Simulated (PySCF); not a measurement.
## Identify the compound

An unknown has the formula C₇H₁₁NSi. Its calculated NMR data are:

1H NMR (400 MHz, computed): δ 6.77 (m, 1H), 5.91 (m, 1H), 5.91 (m, 1H), 4.89 (m, 1H), 3.89 (d, 3H), 2.29 (s, 3H), 1.82 (d, 1H).

13C{1H} NMR (computed): δ 163.9 (C), 130.7 (CH), 129.5 (CH2), 88.4 (C), 76.9 (CH), 41.2 (CH), 27.3 (CH3).

- coordinates at the GFN2-xTB level
- PBE0/pcSseg-1 with gauge-including orbitals
- code: PySCF 2.14.0 with density-fitted response routines
- one computed conformer, one averaged value for each set of equivalent atoms, relativity neglected, no solvent model

References, each an isolated molecule treated in the same way: 1H and 13C against TMS.

Which of these isomers gave the spectra?
A. C=C(C)[Si@H]1C[C@H](C#N)C1
B. c1ccn(C2C[SiH2]C2)c1
C. C#C[C@@](C)(C#CC)N[SiH3]
D. C#C[C@H]([SiH3])/N=C(/C)C=C
E. N#C[C@H]1C[Si@H](C2CC2)C1
F. C=CC[Si@H]1C[C@@H](C#N)C1

Results:

D. 

- Rings plus π bonds: 4 (no ring in the answer).
- 7 carbon signals for 7 carbons: no two carbons are equivalent.
- Carbon types of the structure: 2 × C, 3 × CH, 1 × CH2, 1 × CH3, leaving 3 H on heteroatoms.
- δC 163.9: C=N carbon.
- δC 130.7: alkene CH; the olefinic region.
- δC 129.5: terminal =CH2 carbon; an sp2 carbon of a C=C bond.
- δC 88.4: alkyne carbon; sp carbons lie upfield of alkene carbons because the cylindrical π system leaves one tensor component strongly shielded.
- δC 76.9: terminal alkyne carbon; the triple bond shields along its axis, which puts it between sp3 and sp2 carbons.

The others: C=C(C)[Si@H]1C[C@H](C#N)C1 would give 6 carbon signals, not 7; N#C[C@H]1C[Si@H](C2CC2)C1 would give 5 carbon signals, not 7; C=CC[Si@H]1C[C@@H](C#N)C1 would give 6 carbon signals, not 7; c1ccn(C2C[SiH2]C2)c1 would give 4 carbon signals, not 7; C#C[C@@](C)(C#CC)N[SiH3] would give 4 signals for carbon-bound and other non-exchanging H, not 7.

Shifts are as computed. Against solution values, carbons near 30 ppm lie about +3 ppm off and those near 130 ppm about +5 ppm. Of 1211 compounds with measured shifts, 218 miss one by over three times the rms of a fit or turn the order of signals round; such compounds aren't used in these exercises. No couplings were computed; multiplicities are counted from neighbouring protons, with m where these are inequivalent, close in shift, in a saturated or five-membered ring or joined by F or P, and br s for small geminal =CH2 splittings.

Time and hardware: 6 timed runs behind this (PBE0/pcSseg-1 NMR shielding; inputs of 20 atoms) took 52 s to 3.1 min of wall time each (median 74 s), on one thread of various Arm Neoverse and Intel Xeon processors. The hosts were shared with other jobs, which can slow a run.
